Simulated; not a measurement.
All-electron atom: Pm V in [Kr] 4d10 4f3 5s1 5p6 5d1 (not the ground configuration). Method: scalar-relativistic Kohn-Sham, BLYP, spin-polarised, spherical densities, finite nucleus; open shells are filled with parallel spins first (spin-orbit coupling, left out, can overturn this in heavy ions); Fermi nuclear charge, rms radius 4.962 fm; computed with a radial shooting solver on a logarithmic mesh with Libxc functionals.

Local quantities along the radius. ELF = 1/(1 + alpha^2) is the electron localisation function; alpha = (tau - tau_W)/tau_unif compares the Pauli kinetic energy density with that of the uniform gas (summed over spins). tau is taken from the large components.

r (bohr)    ELF    alpha
0.002224  0.999  0.02749
0.002568  0.999  0.02903
0.002966  0.999  0.03103
0.003425  0.999  0.03359
0.003956  0.999  0.03690
0.004532  0.998  0.04095
0.005234  0.998  0.04653
0.006044  0.997  0.05397
0.006981  0.996  0.06407
0.007997  0.994  0.07714
0.009236  0.991  0.09655
0.01067   0.985   0.1247
0.01232   0.973   0.1665
0.01423   0.950   0.2302
0.0163    0.906   0.3218
0.01882   0.819   0.4695
0.02174   0.679   0.6880
0.02511   0.511   0.9773
0.02876   0.386    1.260
0.03322   0.327    1.434
0.03836   0.349    1.367
0.04431   0.444    1.118
0.05117   0.579   0.8524
0.05862   0.686   0.6766
0.0677    0.742   0.5903
0.07819   0.730   0.6088
0.0903    0.639   0.7521
0.1035    0.490    1.020
0.1195    0.359    1.336
0.138     0.348    1.367
0.1594    0.468    1.066
0.184     0.636   0.7571
0.2108    0.734   0.6022
0.2435    0.742   0.5894
0.2812    0.616   0.7902
0.3248    0.345    1.379
0.3721    0.210    1.942
0.4297    0.320    1.459
0.4963    0.599   0.8188
0.5731    0.739   0.5946
0.6619    0.728   0.6114
0.7583    0.608   0.8030
0.8758    0.400    1.225
1.011     0.275    1.622
1.168     0.329    1.429
1.338     0.505   0.9893
1.546     0.649   0.7349
1.785     0.660   0.7181
2.061     0.546   0.9110
2.381     0.334    1.411
2.727     0.144    2.437
3.15      0.042    4.777
3.638     0.010    10.03
4.201     0.002    22.89
4.813     0.000    56.19
5.559     0.000    175.1

On this mesh the ELF has minima near r = 0.033, 0.14, 0.37, 1.0 bohr, which separate the shells, and maxima near 0.068 (0.74), 0.24 (0.74), 0.57 (0.74), 1.8 (0.66).

The calculation behind this took 0.27 s (wall time) on one thread of Arm Neoverse V1. The host was shared, so the time is rough.
